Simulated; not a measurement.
Ionisation ladder of einsteinium, from Es44+ to Es65+. Each ion is in the ground configuration listed by NIST, and IE = E(next ion) - E(this ion). All-electron calculation, scalar-relativistic Kohn-Sham, BLYP, spin-polarised, spherical densities, finite nucleus; open shells are filled with parallel spins first (spin-orbit coupling, left out, can overturn this in heavy ions); Fermi nuclear charge, rms radius 5.85 fm (estimated from 0.836 A^(1/3) + 0.57 fm). Program: a radial shooting solver on a logarithmic mesh with Libxc functionals.

| species | configuration | E (hartree) | IE, Delta-SCF (eV) | -e(HOMO) (eV) | HOMO | <r> HOMO (bohr) | IE, NIST (eV) | kind | error (eV) |
|---|---|---|---|---|---|---|---|---|---|
| Es44+ | [Kr] 4d10 4f9 | -32648.1340 | 2207.1 | 2169.5 | 4f down | 0.283 | 2130 | theory | +77.1 |
| Es45+ | [Kr] 4d10 4f8 | -32567.0250 | 2284.6 | 2246.6 | 4f down | 0.281 | 2220 | theory | +64.6 |
| Es46+ | [Kr] 4d10 4f7 | -32483.0687 | 2382.1 | 2343.1 | 4f up | 0.278 | 2300 | theory | +82.1 |
| Es47+ | [Kr] 4d10 4f6 | -32395.5284 | 2462.5 | 2423.2 | 4f up | 0.275 | 2410 | theory | +52.5 |
| Es48+ | [Kr] 4d10 4f5 | -32305.0318 | 2543.9 | 2504.1 | 4f up | 0.273 | 2490 | theory | +53.9 |
| Es49+ | [Kr] 4d10 4f4 | -32211.5453 | 2626.1 | 2585.9 | 4f up | 0.271 | 2580 | theory | +46.1 |
| Es50+ | [Kr] 4d10 4f3 | -32115.0360 | 2709.3 | 2668.7 | 4f up | 0.269 | 2680 | theory | +29.3 |
| Es51+ | [Kr] 4d10 4f2 | -32015.4720 | 2793.2 | 2752.3 | 4f up | 0.267 | 2760 | theory | +33.2 |
| Es52+ | [Kr] 4d10 4f1 | -31912.8220 | 2878.0 | 2836.7 | 4f up | 0.265 | 2850 | theory | +28.0 |
| Es53+ | [Kr] 4d10 | -31807.0558 | 3329.7 | 3293.2 | 4d | 0.286 | 3294 | theory | +35.7 |
| Es54+ | [Kr] 4d9 | -31684.6932 | 3408.4 | 3371.8 | 4d down | 0.285 | 3370 | theory | +38.4 |
| Es55+ | [Kr] 4d8 | -31559.4378 | 3487.4 | 3450.7 | 4d down | 0.283 | 3449 | theory | +38.4 |
| Es56+ | [Kr] 4d7 | -31431.2773 | 3566.8 | 3529.9 | 4d down | 0.282 | 3535 | theory | +31.8 |
| Es57+ | [Kr] 4d6 | -31300.2010 | 3646.3 | 3609.4 | 4d down | 0.280 | 3616 | theory | +30.3 |
| Es58+ | [Kr] 4d5 | -31166.2011 | 3747.0 | 3709.0 | 4d up | 0.279 | 3694 | theory | +53.0 |
| Es59+ | [Kr] 4d4 | -31028.4996 | 3829.0 | 3790.8 | 4d up | 0.277 | 3866 | theory | -37.0 |
| Es60+ | [Kr] 4d3 | -30887.7849 | 3911.4 | 3873.0 | 4d up | 0.276 | 3947 | theory | -35.6 |
| Es61+ | [Kr] 4d2 | -30744.0452 | 3993.9 | 3955.4 | 4d up | 0.275 | 4038 | theory | -44.1 |
| Es62+ | [Kr] 4d1 | -30597.2714 | 4076.6 | 4038.1 | 4d up | 0.273 | 4120 | theory | -43.4 |
| Es63+ | [Kr] | -30447.4587 | 4577.3 | 4540.5 | 4p | 0.275 | 4456 | theory | +121.3 |
| Es64+ | [Ar] 3d10 4s2 4p5 | -30279.2466 | 4658.2 | 4621.8 | 4p down | 0.274 | 4537 | theory | +121.2 |
| Es65+ | [Ar] 3d10 4s2 4p4 | -30108.0596 | 4738.4 | 4702.3 | 4p down | 0.273 | 4620 | theory | +118.4 |

Reference values: NIST Atomic Spectra Database (exp. = measured, semi-emp. = semi-empirical, theory = theoretical value adopted there). The ionisation energy per charge of the ion left behind rises most, in proportion, at Es53+ ([Kr] 4d10), from 54.303 to 61.660 eV. Open shells are spherical and high-spin; term and fine-structure splittings are not resolved. Spin-orbit splitting is averaged out at the scalar-relativistic level.

Timing: 23 timed runs behind this took 0.23 to 0.3 s of wall time each (median 0.27 s), on one thread (processor not recorded).
